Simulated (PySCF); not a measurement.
SiH₂Cl₂, SMILES Cl[SiH2]Cl. Heavy atoms are numbered as in [SiH2:1]([Cl:2])[Cl:3]. Hydrogens are named by the atom that carries them.

Geometry: B3LYP-D3(BJ)/def2-TZVP. The isomer is the one that the SMILES or the coordinates give; other isomers of the formula were not compared.

These are PBE0/def2-TZVPD (PySCF) values and carry that method's errors.

ESP charges are fitted to the potential on shells at 1.4 to 2.0 van der Waals radii. Atomic charges (e), one atom of each kind:

```
atom        ESP fit    IAO  meta-Löwdin
----------  -------  -----  -----------
Si1 (SiH2)     0.05   0.86         0.74
Cl2           -0.07  -0.31        -0.28
H on Si1       0.05  -0.12        -0.09
```
